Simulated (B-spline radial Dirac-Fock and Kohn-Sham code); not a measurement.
# X-ray scattering factor of Md⁷⁰⁺

System: Md⁷⁰⁺, configuration [Ar] 3d10 4s2 4p1.

Method: Dirac-Fock densities. Computed with an atomic code on a B-spline grid. f₀ is the Fourier transform of the spherical electron density, S the Waller-Hartree incoherent function, and s = sin θ/λ. The electron scattering factor follows from the Mott-Bethe formula f_e = 0.023934 Å⁻¹·(Z − f₀)/s².

```csv
s (Å⁻¹),f₀,S,f_e (Å)
0,31.000,0.000,–
0.05,30.990,0.011,670.250
0.1,30.959,0.045,167.636
0.15,30.908,0.101,74.559
0.2,30.836,0.179,41.982
0.25,30.745,0.278,26.904
0.3,30.634,0.397,18.713
0.35,30.504,0.536,13.773
0.4,30.355,0.694,10.568
0.45,30.188,0.869,8.369
0.5,30.004,1.060,6.797
0.6,29.585,1.486,4.748
0.7,29.103,1.960,3.512
0.8,28.566,2.472,2.709
0.9,27.979,3.012,2.158
1,27.351,3.570,1.763
1.1,26.687,4.138,1.470
1.2,25.995,4.709,1.247
1.4,24.555,5.840,0.933
1.6,23.078,6.937,0.729
1.8,21.606,7.992,0.586
2,20.170,9.004,0.484
2.5,16.865,11.358,0.322
3,14.058,13.463,0.231
3.5,11.746,15.311,0.174
4,9.882,16.939,0.136
5,7.307,19.707,0.090
6,5.881,21.920,0.063
```

f₀ starts at the number of electrons, 31, and has fallen to half at s ≈ 2.74 Å⁻¹. The sum of ⟨r²⟩ over the electrons is 0.5574 bohr². For an ion f_e diverges as s goes to zero, because of the net charge.
